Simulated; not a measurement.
CoC4, relaxed as a doublet with UKS r2SCAN-D4/def2-SVP, starting from the GFN1-xTB geometry. Force threshold 0.02 eV/Å.

The charge 0 doublet is spin-contaminated (final ⟨S²⟩ up to 1.44, 0.75 for a pure state). At r2SCAN-D4/def2-SVP a quartet of charge 0 lies 0.31 eV below the doublet, each at its own geometry. Another isomer (doublet) lies 0.17 eV lower at PBE0-D4/def2-TZVP.

Start:

```xyz
5

Co   -0.703   -0.547    0.778
C     1.136   -1.022    0.457
C    -0.080    0.829   -0.537
C     0.980    0.127   -0.072
C    -1.333    0.612   -0.626
```

Q: Estimate the energy that the relaxation releases and the steps that it takes.

A: 28.9 kJ/mol, in 8 steps; 41 s on 4 threads of Arm Neoverse N1 on a shared host. No frequencies were taken in this run, so the end may be a saddle point.

Q: Does the start keep its bonding and symmetry?

A: By distances, no bond broke or formed. The bond that changes most is Co1–C4, from 2.00 to 1.91 Å (atoms count from 1). Point group Cs at the start, Cs at the end, both within 0.05 Å.

Q: Predict the relaxed structure.

A: 
```tsv
atom	x (Å)	y (Å)	z (Å)
Co1	-0.689	-0.656	0.624
C2	1.274	-0.959	0.652
C3	-0.116	0.771	-0.628
C4	0.933	0.025	-0.126
C5	-1.402	0.819	-0.523
```
Bond lengths: 4 × C–Co 1.91 to 2.00 Å; 3 × C–C 1.29 to 1.38 Å.
